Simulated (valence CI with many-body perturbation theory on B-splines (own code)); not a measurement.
Bh68+: E2, M1 decay

Level of theory: configuration interaction combined with many-body perturbation theory (CI+MBPT): three valence electrons over a frozen Dirac-Fock core [Kr], a basis of 9 s, 9 p, 10 d, 8 f, 5 g, 3 h, 1 i functions for each j, with the one-electron correlation potential Σ1 (screened to all orders), the two-electron term Σ2, the three-electron term Σ3, Breit, model QED; selected single and double excitations, second order for the rest (own B-spline code, finite nucleus).

The last digits are not significant, and no measured levels were compared; by estimate large intervals hold to a few tenths of a per cent, small ones and those within an open d or f shell to about a per cent. The list stops below the first excitations out of the core. Only levels of the ground parity were solved; by the run's estimate the other parity begins above the list, which can be wrong where configurations are misplaced.

Lines 1 to 9 of 9 in falling wavelength, among levels below 233.32 eV, chosen from the decays that carry over 1 % of a level's rate. Wavelengths and rates use the calculated energies. Electric multipoles are in the length gauge, E1 and E2 with the static RPA response of the core. Weak lines are less certain than strong ones. Lines between different terms over intervals too small for the method are left out, as are lines whose strength nearly cancels. The highest levels of a list are the least certain. Branching is blank where the lifetime is uncertain.

Levels are named by their leading jj configuration (3d3/2^4 stands for four electrons in 3d with j = 3/2), which in mixed levels can hold well under half, so a name can repeat and another be missing. Letters in brackets count levels of one name in rising energy.

```
λ vac (Å)                      Upper                      Lower  Type   A (s⁻¹)  Branch %
     1854      (4d3/2^2 4d5/2) J=9/2  (4d3/2^2 4d5/2) J=5/2 [a]    E2  1.87e-04          
     1723      (4d3/2^2 4d5/2) J=7/2  (4d3/2^2 4d5/2) J=5/2 [a]    M1  1.76e+03       5.1
    102.0  (4d3/2^2 4d5/2) J=5/2 [a]            (4d3/2^3) J=3/2    M1  1.97e+07     100.0
    99.13      (4d3/2^2 4d5/2) J=3/2            (4d3/2^3) J=3/2    M1  1.52e+07      99.9
    96.26      (4d3/2^2 4d5/2) J=7/2            (4d3/2^3) J=3/2    E2  3.27e+04      94.9
    96.24      (4d3/2^2 4d5/2) J=1/2            (4d3/2^3) J=3/2    M1  5.56e+06      98.6
    96.24      (4d3/2^2 4d5/2) J=1/2            (4d3/2^3) J=3/2    E2  7.67e+04       1.4
    85.53  (4d3/2^2 4d5/2) J=5/2 [b]            (4d3/2^3) J=3/2    M1  1.11e+06      96.3
    85.53  (4d3/2^2 4d5/2) J=5/2 [b]            (4d3/2^3) J=3/2    E2  3.06e+04       2.7
```

Time and hardware: the calculation behind this took 45 s on one thread of Arm Neoverse V2. The host was shared with other jobs.
